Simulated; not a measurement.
Values are calculated unless marked as measured or tabulated.
The hafnium ion Hf3+, configuration [Xe] 4f14 6d1 (not the ground configuration).

Code: a radial shooting solver on a logarithmic mesh with Libxc functionals. Model: Dirac Kohn-Sham, exchange-only LDA, spin-unpolarised, spherical densities, finite nucleus; open shells fill j = l - 1/2 first; Fermi nuclear charge, rms radius 5.347 fm.

Energy parts (hartree):
total: -15077.0642
kinetic: 16860.3797
electron-nucleus: -37478.3044
Hartree: 5833.0694
exchange: -292.2088

Orbitals (lengths in bohr, moments of r in powers of bohr):
orbital  occ.  eigenvalue (hartree)      <r>      <r^2>       <r^4>   <1/r>  small-component weight
1s1/2       2             -2394.350  0.01900  0.0004959   6.642e-07   83.71                7.32e-02
2s1/2       2             -410.2634  0.07983   0.007593   0.0001005   20.29                1.65e-02
2p1/2       2             -392.1029  0.06614   0.005436  0.00006075   20.27                1.66e-02
2p3/2       4             -348.3557  0.07387   0.006642  0.00008650   17.22                1.51e-02
3s1/2       2             -94.36597   0.2084    0.04978    0.003747   7.442                5.40e-03
3p1/2       2             -86.27619   0.1982    0.04576    0.003320   7.363                5.35e-03
3p3/2       4             -76.90424   0.2126    0.05244    0.004315   6.576                4.91e-03
3d3/2       4             -63.12762   0.1864    0.04083    0.002959   6.470                4.80e-03
3d5/2       6             -61.08158   0.1908    0.04267    0.003206   6.282                4.68e-03
4s1/2       2             -19.93315   0.4685     0.2482     0.08974   3.124                1.77e-03
4p1/2       2             -16.61666   0.4748     0.2570     0.09895   3.015                1.68e-03
4p3/2       4             -14.46440   0.5080     0.2939      0.1294   2.738                1.51e-03
4d3/2       4              -8.99546   0.5289     0.3250      0.1721   2.520                1.32e-03
4d5/2       6              -8.60140   0.5405     0.3393      0.1876   2.453                1.27e-03
5s1/2       2              -3.64783    1.127      1.427       2.993   1.192                3.79e-04
5p1/2       2              -2.69275    1.244      1.749       4.642   1.066                3.09e-04
5p3/2       4              -2.39217    1.341      2.033       6.267  0.9739                2.68e-04
4f5/2       6              -1.84783   0.6654     0.5671      0.8142   1.939                8.47e-04
4f7/2       8              -1.78340   0.6771     0.5886      0.8842   1.909                8.27e-04
6d3/2       1              -0.49025    4.525      22.91       736.4  0.2870                3.43e-05
6d5/2       0              -0.48430    4.577      23.45       770.9  0.2839                3.38e-05

The highest occupied level is 6d3/2 at -13.340 eV. The electron density at the nucleus is 1.204e+06 e/bohr^3. The density falls to 0.001 e/bohr^3 at r = 4.78 bohr. Summed over all electrons, <r^2> = 51.90 bohr^2, which gives a Langevin (diamagnetic) susceptibility term of -41.1 x 10^-6 cm^3/mol.

Run on one thread of a shared host, so times are rough (Arm Neoverse V2): 0.15 s of CPU time, 0.15 s wall, 14 iterations on 2259 mesh points.
